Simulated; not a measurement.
Values are calculated unless marked as measured or tabulated.
Question: Cn, configuration [Hg] 5f14 6p4 6d10 7s2 7d2 (a chosen configuration; the ground configuration is not known). Code: a radial shooting solver on a logarithmic mesh with Libxc functionals. Model: scalar-relativistic Kohn-Sham, BP86, spin-polarised, spherical densities, finite nucleus; open shells are filled with parallel spins first (spin-orbit coupling, left out, can overturn this in heavy ions); Fermi nuclear charge, rms radius 6.07 fm (estimated from 0.836 A^(1/3) + 0.57 fm). Some entries of the table are withheld. Estimate them.

orbital  occ.  eigenvalue (eV)  <r^2> (bohr^2)
1s up       1        -192185.3       0.0001406
1s down     1        -192185.1       0.0001406
2s up       1        -39133.70        0.002044
2s down     1        -39133.59        0.002044
2p up       3        -29411.98        0.002130
2p down     3        -29411.83        0.002130
3s up       1        -10496.37         0.01331
3s down     1        -10496.25         0.01331
3p up       3        -7902.814         0.01600
3p down     3        -7902.702         0.01600
3d up       5        -6325.968         0.01369
3d down     5        -6325.856         0.01369
4s up       1        -3006.213         0.05947
4s down     1        -3006.045         0.05947
4p up       3        -2167.114         0.07541
4p down     3        -2166.945         0.07540
4d up       5        -1567.239         0.08139
4d down     5        -1567.058         0.08138
4f up       7        -1010.341         0.07360
4f down     7        -1010.170         0.07359
5s up       1        -789.9136          0.2295
5s down     1        -789.5685          0.2295
5p up       3        -510.8536          0.3086
5p down     3        -510.5445          0.3084
5d up       5        -292.6837          0.3964
5d down     5        -292.2925          0.3956
6s up       1        -155.7704          0.9464
6s down     1        -154.3168          0.9445
5f up       7         -93.1402          0.5788
5f down     7         -92.4418          0.5755
6p up       3              (1)           1.467
6p down     1              (2)           1.475
6d up       5              (3)           2.821
6d down     5              (4)           2.894
7s up       1         -20.5815           5.301
7s down     1         -20.2823           5.324
7d up       2              (5)           50.60

Answer: 
(1) 6p up eigenvalue (eV): -79.8962
(2) 6p down eigenvalue (eV): -78.2699
(3) 6d up eigenvalue (eV): -23.4049
(4) 6d down eigenvalue (eV): -22.3557
(5) 7d up eigenvalue (eV): -1.3980

The calculation behind this took 0.31 s on one thread (processor not recorded).
